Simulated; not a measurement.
Species: S I. Configuration: [Ne] 3s2 3p2 3d2 (not the ground configuration).

Method: non-relativistic Kohn-Sham, PBE, spin-polarised, spherical densities, point nucleus; open shells are filled with parallel spins first; computed with a radial shooting solver on a logarithmic mesh with Libxc functionals.

Energy parts (hartree):
total: -397.18920
kinetic: 396.70890
electron-nucleus: -940.81754
Hartree: 172.05694
exchange-correlation: -25.13749

Orbitals (lengths in bohr, moments of r in powers of bohr; r(max) is where P^2 peaks):
orbital	occ.	eigenvalue (hartree)	r(max)
1s up	1	-88.49215	0.06371
1s down	1	-88.48131	0.06371
2s up	1	-8.07576	0.3897
2s down	1	-8.06214	0.3898
2p up	3	-6.09967	0.3260
2p down	3	-6.08225	0.3262
3s up	1	-0.91462	1.390
3s down	1	-0.79847	1.377
3p up	2	-0.51570	1.532
3p down	0	-0.40136	1.523
4s up	0	-0.08953	4.494
4p up	0	-0.03701	6.036
3d up	2	-0.03696	2.362

The highest occupied level is 3d up at -1.006 eV. The configuration is held as typed, so some empty levels lie below it. The density falls to 0.001 e/bohr^3 at r = 4.68 bohr.

The run behind this needed 0.14 s of wall time on one thread (processor not recorded).
